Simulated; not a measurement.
Values are calculated unless marked as measured or tabulated.
All-electron atom: Cm28+ in [Xe] 4f14 (the NIST ground configuration). Code: a radial shooting solver on a logarithmic mesh with Libxc functionals. Model: non-relativistic Kohn-Sham, LB94 model potential, spin-polarised, spherical densities, point nucleus; relativity is left out, which matters for an element this heavy. Some entries of the table are withheld. Estimate them.

| orbital | occ. | eigenvalue (eV) | <1/r> (bohr^-1) | <r^2> (bohr^2) |
|---|---|---|---|---|
| 1s | 2 | -110766.8 | 95.48 | 0.0003307 |
| 2s | 2 | -20036.38 | 22.69 | 0.005057 |
| 2p | 6 | -19448.09 | 22.75 | (1) |
| 3s | 2 | -5691.063 | 8.980 | 0.03018 |
| 3p | 6 | -5398.677 | 8.954 | (2) |
| 3d | 10 | -4851.585 | (3) | 0.02066 |
| 4s | 2 | -2011.312 | 4.117 | 0.1324 |
| 4p | 6 | -1873.417 | (4) | 0.1318 |
| 4d | 10 | -1615.897 | 3.920 | 0.1283 |
| 4f | 14 | -1258.479 | 3.722 | 0.1148 |
| 5s | 2 | -953.8277 | 2.119 | 0.4708 |
| 5p | 6 | -894.0885 | 2.060 | 0.4914 |
| 5d | 0 | -785.9798 | 1.942 | 0.5349 |
| 6s | 0 | -567.7548 | 1.296 | 1.267 |

Answer. 
(1) 2p <r^2> (bohr^2): 0.003706
(2) 3p <r^2> (bohr^2): 0.02745
(3) 3d <1/r> (bohr^-1): 8.913
(4) 4p <1/r> (bohr^-1): 4.050

Cost: the run behind this took 0.29 s on one thread (processor not recorded).
